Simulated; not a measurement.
Pd3.5+, configuration [Kr] 4d(up 4.75, down 1.75) (fractional occupations, a model configuration). Method: scalar-relativistic Kohn-Sham, PBE, spin-polarised, spherical densities, finite nucleus; Fermi nuclear charge, rms radius 4.5318 fm; computed with a radial shooting solver on a logarithmic mesh with Libxc functionals.

Radial electron density D(r) = 4 pi r^2 rho(r):

```
   r/bohr * D(r) (the largest magnitude, 74, reaches the edge; | marks zero)
 0.001845 |  *
 0.002403 |   *
 0.003129 |     *
 0.004074 |        *
 0.005305 |            *
 0.006853 |                  *
 0.008923 |                         *
  0.01162 |                                *
  0.01513 |                                      *
   0.0197 |                                          *
  0.02565 |                                          *
   0.0334 |                                       *
  0.04349 |                                    *
  0.05664 |                                       *
  0.07375 |                                                *
  0.09603 |                                                      *
    0.125 |                                                 *
   0.1615 |                                      *
   0.2103 |                                    *
   0.2739 |                                          *
   0.3566 |                                       *
   0.4643 |                       *
   0.6046 |           *
   0.7873 |           *
    1.025 |           *
    1.335 |      *
    1.738 |  *
    2.263 |*
    2.947 *
    3.838 *
```

D(r) has 4 maxima, at r = 0.0224, 0.0984, 0.299, 0.881 bohr, and minima at 0.0442, 0.194, 0.682 bohr, inside which lie 2.01, 11.16, 29.10 electrons.

Run time: the run behind this needed 0.26 s of wall time on one thread (processor not recorded).
